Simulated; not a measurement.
## Relative stability

The two ends of one reaction step of CH6ClNSi, closed shell (PBE0-D4/def2-TZVP).

A:

Si1  (-0.451, -0.266, -0.368)
C2  (1.322, 0.271, -0.406)
N3  (-1.230, 0.395, 0.997)
H4  (-0.795, 0.335, 1.905)
H5  (-1.228, 0.142, -1.561)
Cl6  (-0.455, -2.347, -0.411)
H7  (1.390, 1.359, -0.468)
H8  (1.837, -0.165, -1.265)
H9  (1.843, -0.059, 0.497)
H10  (-2.233, 0.334, 1.079)
(Å)

B:

| atom | x (Å) | y (Å) | z (Å) |
| --- | --- | --- | --- |
| Si1 | -1.5567 | -0.5050 | -0.4535 |
| C2 | 1.6931 | 0.5779 | 0.0881 |
| N3 | -2.2584 | 0.0696 | 0.8367 |
| H4 | 0.9070 | 0.8413 | 0.7968 |
| H5 | -1.3341 | 0.3587 | -1.6184 |
| Cl6 | -0.8725 | -2.3734 | -0.8902 |
| H7 | 1.5240 | 1.0937 | -0.8573 |
| H8 | 1.7029 | -0.5001 | -0.0772 |
| H9 | 2.6570 | 0.8829 | 0.4950 |
| H10 | -2.4622 | -0.4458 | 1.6799 |

Basis: def2-TZVPP; cores frozen in the correlated methods. B3LYP uses VWN-RPA correlation.

Question: Which structure is lower at CCSD(T), and by how much? (Judge from chemistry; the value comes from the calculation.)

Answer: The calculation gives: A, by 217.6 kJ/mol (electronic energy, against the other). By their contacts, A is CH₆ClNSi ([CH3][SiH]([NH2])[Cl]) and B is a complex of SiNH₂Cl ([NH][SiH][Cl]) + CH₄.

All methods give the same order:

| method | E(B) − E(A) (kJ/mol) |
| --- | --- |
| SPW92 | 232.0 |
| PBE-D4 | 204.7 |
| BLYP-D4 | 186.9 |
| r2SCAN-D4 | 219.1 |
| B97M-V | 215.8 |
| PBE0-D4 | 230.3 |
| B3LYP-D4 | 209.9 |
| r2SCAN0-D4 | 237.0 |
| BHLYP-D4 | 236.0 |
| CAM-B3LYP-D4 | 225.5 |
| wB97X-V | 234.0 |
| wB97M-V | 226.4 |
| B2PLYP | 210.4 |
| PBE-QIDH | 238.7 |
| RPA on PBE | 203.9 |
| HF | 243.9 |
| MP2 | 219.5 |
| CCSD | 225.6 |
| CCSD(T) | 217.6 |

No T1 diagnostic of these runs exceeds 0.015.

Labels in which every atom is bracketed show which atoms are joined, not bond orders.

For scale, one of the runs: CCSD(T)/def2-TZVPP, 230 basis functions, launched by `dft run in.yaml --threads 4 --pin off --events-out ev --progress --plain --max-ram 9574MiB`. Time: 89 s of wall clock on 4 CPU threads of an Arm Neoverse V1; the host was shared. Peak host memory: 3.7 GiB.
